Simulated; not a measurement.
## Nudged elastic band run: FH6NOSi

Input file:

```yaml
crystal:
  periodic: [false, false, false]
  atoms:
    - { symbol: Si, position_ang: [-0.272005, 0.395033, -0.00797] }
    - { symbol: O, position_ang: [-0.301733, 0.343132, 1.625217] }
    - { symbol: H, position_ang: [-1.11018, 0.283431, 2.10999] }
    - { symbol: H, position_ang: [1.108076, 0.648758, -0.423815] }
    - { symbol: H, position_ang: [-1.225255, 1.382841, -0.536465] }
    - { symbol: F, position_ang: [-0.72891, -1.030155, -0.601553] }
    - { symbol: "N", position_ang: [1.594572, -2.559422, 1.348171] }
    - { symbol: H, position_ang: [0.882996, -2.752022, 0.664709] }
    - { symbol: H, position_ang: [2.392388, -2.199349, 0.8536] }
    - { symbol: H, position_ang: [1.247848, -1.819746, 1.934116] }
basis:
  gaussian: { orbitals: def2-SVP }
hamiltonian:
  xc: hf
neb:
  order_check: false
  images: 5
  f_tol: 0.05
  max_iterations: 60
  final_atoms:
    - { symbol: Si, position_ang: [0.25763525, -0.49534562, -0.49998652] }
    - { symbol: O, position_ang: [0.25395942, 0.32030193, 2.80959727] }
    - { symbol: H, position_ang: [-0.6108991, 0.16982582, 3.15909575] }
    - { symbol: H, position_ang: [1.14916812, 0.66118664, -0.37503442] }
    - { symbol: H, position_ang: [-1.15320105, -0.21810226, -0.19951598] }
    - { symbol: F, position_ang: [0.29792596, -0.94073215, -2.05446112] }
    - { symbol: "N", position_ang: [0.81258196, -1.75031964, 0.53854436] }
    - { symbol: H, position_ang: [0.27877179, -2.596732, 0.61547712] }
    - { symbol: H, position_ang: [1.79412539, -1.95852588, 0.56765533] }
    - { symbol: H, position_ang: [0.50772926, -0.49905585, 2.40462821] }
  initial_path:
    images:
      - { positions_ang: [[-0.272005, 0.395033, -0.00797], [-0.301733, 0.343132, 1.625217], [-1.11018, 0.283431, 2.10999], [1.108076, 0.648758, -0.423815], [-1.225255, 1.382841, -0.536465], [-0.72891, -1.030155, -0.601553], [1.594572, -2.559422, 1.348171], [0.882996, -2.752022, 0.664709], [2.392388, -2.199349, 0.8536], [1.247848, -1.819746, 1.934116]] }
      - { positions_ang: [[-0.18301846, 0.26410485, -0.00364769], [-0.20257967, 0.22500489, 1.76179531], [-1.04404716, 0.08867414, 2.1968197], [1.19589732, 0.43734042, -0.44309538], [-1.05041049, 1.3193347, -0.51532198], [-0.73448345, -1.11893088, -0.57865824], [1.43394586, -2.26463831, 1.11942514], [0.81530306, -2.71551283, 0.65606099], [2.29638891, -1.98173482, 0.90690624], [1.06080107, -1.56114117, 1.86571591]] }
      - { positions_ang: [[-0.09403193, 0.1331767, 0.00067463], [-0.10342634, 0.10687779, 1.89837361], [-0.97791431, -0.10608272, 2.28364941], [1.28371864, 0.22592285, -0.46237575], [-0.87556598, 1.2558284, -0.49417896], [-0.7400569, -1.20770676, -0.55576348], [1.27331972, -1.96985462, 0.89067927], [0.74761012, -2.67900366, 0.64741298], [2.20038982, -1.76412063, 0.96021248], [0.87375415, -1.30253634, 1.79731581]] }
      - { positions_ang: [[-0.00504539, 0.00224854, 0.00499694], [-0.00427301, -0.01124932, 2.03495192], [-0.91178147, -0.30083959, 2.37047911], [1.37153996, 0.01450527, -0.48165613], [-0.70072147, 1.19232209, -0.47303594], [-0.74563034, -1.29648264, -0.53286872], [1.11269357, -1.67507093, 0.66193341], [0.67991718, -2.64249448, 0.63876497], [2.10439074, -1.54650645, 1.01351873], [0.68670722, -1.04393151, 1.72891572]] }
      - { positions_ang: [[0.08251482, -0.16361618, -0.16333088], [0.08180447, 0.09926777, 2.29316703], [-0.81148734, -0.14395112, 2.63335132], [1.29741601, 0.23006573, -0.44611556], [-0.85154799, 0.72218064, -0.38186262], [-0.39777824, -1.17789914, -1.04006619], [1.01265637, -1.70015383, 0.62080372], [0.54620205, -2.62724032, 0.63100235], [2.00096895, -1.68384626, 0.8648976], [0.6270479, -0.86230629, 1.95415321]] }
      - { positions_ang: [[0.17007504, -0.3294809, -0.3316587], [0.16788195, 0.20978485, 2.55138215], [-0.71119322, 0.01293735, 2.89622354], [1.22329207, 0.44562618, -0.41057499], [-1.00237452, 0.25203919, -0.2906893], [-0.04992614, -1.05931564, -1.54726365], [0.91261917, -1.72523674, 0.57967404], [0.41248692, -2.61198616, 0.62323974], [1.89754717, -1.82118607, 0.71627646], [0.56738858, -0.68068107, 2.17939071]] }
      - { positions_ang: [[0.25763525, -0.49534562, -0.49998652], [0.25395942, 0.32030193, 2.80959727], [-0.6108991, 0.16982582, 3.15909575], [1.14916812, 0.66118664, -0.37503442], [-1.15320105, -0.21810226, -0.19951598], [0.29792596, -0.94073215, -2.05446112], [0.81258196, -1.75031964, 0.53854436], [0.27877179, -2.596732, 0.61547712], [1.79412539, -1.95852588, 0.56765533], [0.50772926, -0.49905585, 2.40462821]] }
```

Command:

```bash
$ dft run input.yaml --threads 1 --pin off --max-ram 2048MiB --backend cpu --events-out ev --progress --plain --runs-dir out
```

Output, in part (warnings, iteration lines, the closing report on the highest movable image, with atoms numbered from 0):

```
NEB end point (image 0): max|allowed force component| = 6.479e-3 eV/Å (the criterion of neb.relax_end_points is 1.000e-2)
NEB end point (image 6): max|allowed force component| = 2.346e-2 eV/Å (the criterion of neb.relax_end_points is 1.000e-2)
NEB iter   1: max|band force component| = 9.369e0 eV/Å  barrier→ = 5.3592 eV  barrier← = 5.0239 eV  Δτ_max = 0.1983 Å  (234 SCF iters)
NEB iter   2: max|band force component| = 4.467e0 eV/Å  barrier→ = 2.4417 eV  barrier← = 2.1064 eV  Δτ_max = 0.2000 Å  (157 SCF iters)
NEB iter   3: max|band force component| = 6.436e0 eV/Å  barrier→ = 2.3224 eV  barrier← = 1.9871 eV  Δτ_max = 0.1003 Å  (152 SCF iters)
NEB iter   4: max|band force component| = 1.256e0 eV/Å  barrier→ = 2.1381 eV  barrier← = 1.8028 eV  Δτ_max = 0.1936 Å  (159 SCF iters)
NEB iter   5: max|band force component| = 7.289e-1 eV/Å  barrier→ = 2.0949 eV  barrier← = 1.7596 eV  Δτ_max = 0.2000 Å  (157 SCF iters)
NEB iter   6: max|band force component| = 3.098e0 eV/Å  barrier→ = 1.9565 eV  barrier← = 1.6212 eV  Δτ_max = 0.1015 Å  (156 SCF iters)
NEB iter   7: max|band force component| = 5.653e-1 eV/Å  barrier→ = 1.8012 eV  barrier← = 1.4659 eV  Δτ_max = 0.1991 Å  (156 SCF iters)
NEB iter   8: max|band force component| = 1.286e0 eV/Å  barrier→ = 1.4521 eV  barrier← = 1.1169 eV  Δτ_max = 0.1006 Å  (152 SCF iters)
NEB iter   9: max|band force component| = 9.991e-1 eV/Å  barrier→ = 1.2230 eV  barrier← = 0.8877 eV  Δτ_max = 0.1000 Å  (156 SCF iters)
NEB iter  10: max|band force component| = 7.333e-1 eV/Å  barrier→ = 1.1086 eV  barrier← = 0.7733 eV  Δτ_max = 0.0997 Å  (155 SCF iters)
NEB iter  11: max|band force component| = 5.122e-1 eV/Å  barrier→ = 1.2687 eV  barrier← = 0.9334 eV  Δτ_max = 0.0998 Å  (157 SCF iters)
NEB iter  12: max|band force component| = 6.443e-1 eV/Å  barrier→ = 1.4788 eV  barrier← = 1.1436 eV  Δτ_max = 0.0503 Å  (158 SCF iters)
NEB iter  13: max|band force component| = 1.450e0 eV/Å  barrier→ = 1.5599 eV  barrier← = 1.2246 eV  CI = image 4  Δτ_max = 0.0500 Å  (159 SCF iters)
NEB iter  14: max|band force component| = 1.103e0 eV/Å  barrier→ = 1.5615 eV  barrier← = 1.2262 eV  CI = image 4  Δτ_max = 0.1000 Å  (161 SCF iters)
NEB iter  15: max|band force component| = 8.157e-1 eV/Å  barrier→ = 1.6736 eV  barrier← = 1.3383 eV  CI = image 4  Δτ_max = 0.1000 Å  (156 SCF iters)
NEB iter  16: max|band force component| = 6.145e-1 eV/Å  barrier→ = 1.7570 eV  barrier← = 1.4217 eV  CI = image 4  Δτ_max = 0.1006 Å  (158 SCF iters)
NEB iter  17: max|band force component| = 3.410e-1 eV/Å  barrier→ = 1.7303 eV  barrier← = 1.3950 eV  CI = image 4  Δτ_max = 0.0886 Å  (159 SCF iters)
NEB iter  18: max|band force component| = 1.475e-1 eV/Å  barrier→ = 1.7046 eV  barrier← = 1.3693 eV  CI = image 4  Δτ_max = 0.1068 Å  (159 SCF iters)
NEB iter  19: max|band force component| = 1.703e-1 eV/Å  barrier→ = 1.6919 eV  barrier← = 1.3567 eV  CI = image 4  Δτ_max = 0.0273 Å  (160 SCF iters)
NEB iter  20: max|band force component| = 9.181e-2 eV/Å  barrier→ = 1.6902 eV  barrier← = 1.3549 eV  CI = image 4  Δτ_max = 0.0399 Å  (140 SCF iters)
NEB iter  21: max|band force component| = 6.862e-2 eV/Å  barrier→ = 1.6888 eV  barrier← = 1.3535 eV  CI = image 4  Δτ_max = 0.0221 Å  (139 SCF iters)
NEB iter  22: max|band force component| = 4.995e-2 eV/Å  barrier→ = 1.6881 eV  barrier← = 1.3529 eV  CI = image 4  Δτ_max = 0.0000 Å  (331 SCF iters)
Total energy: -14175.56495908 eV, -520.9424037033 hartree
Atom 0 at     0.164561    -0.279057     0.006356 Å, force     0.021324     0.005415     0.007736 eV/Å
Atom 1 at     0.286592     0.152743     1.952022 Å, force     0.000549    -0.021852    -0.040156 eV/Å
Atom 2 at    -0.451346     0.471882     2.447788 Å, force    -0.015968    -0.001327     0.028326 eV/Å
Atom 3 at     1.124819     0.797431    -0.253904 Å, force    -0.006287    -0.009707     0.001827 eV/Å
Atom 4 at    -1.293556    -0.094846     0.107899 Å, force     0.013828    -0.002933     0.002303 eV/Å
Atom 5 at     0.175731    -0.972094    -1.492862 Å, force    -0.002545     0.006388    -0.008359 eV/Å
Atom 6 at     0.841294    -1.769655     0.891704 Å, force    -0.003974     0.009700     0.015302 eV/Å
Atom 7 at     0.326517    -2.620690     0.734281 Å, force     0.003767    -0.008011     0.007831 eV/Å
Atom 8 at     1.815158    -1.958889     0.715479 Å, force    -0.004372    -0.010776    -0.022840 eV/Å
Atom 9 at     0.598026    -1.034324     1.857238 Å, force    -0.006324     0.033101     0.008029 eV/Å
Dipole moment:    -0.002902    -0.407831     0.560714 e Å
```

It converged. A vibrational analysis at the climbing image gives one clearly imaginary mode, 1640i cm⁻¹: a first-order saddle point. The orbitals stay closed-shell, which can raise the energy where a bond breaks towards radicals; this wasn't checked here.

Final band (atoms are numbered from 1 in the order of the input):

| image | path coordinate (Å) | energy (kJ/mol) | Si1–O2 (Å) | N7–H10 (Å) | Si1–N7 (Å) |
| --- | --- | --- | --- | --- | --- |
| 0 | 0.00 | 0.0 | 1.63 | 1.01 | 3.75 |
| 1 | 0.99 | 16.1 | 1.64 | 1.00 | 3.22 |
| 2 | 1.99 | 35.6 | 1.69 | 1.01 | 2.17 |
| 3 | 2.98 | 69.5 | 1.74 | 1.01 | 2.00 |
| 4 | 3.97 | 162.9 | 2.00 | 1.24 | 1.86 |
| 5 | 4.89 | 47.2 | 2.71 | 1.96 | 1.74 |
| 6 | 5.80 | 32.3 | 3.41 | 2.27 | 1.72 |

Time of the run: 2.3 min on 1 thread of Arm Neoverse V2 (shared host), peak memory 0.16 GiB.
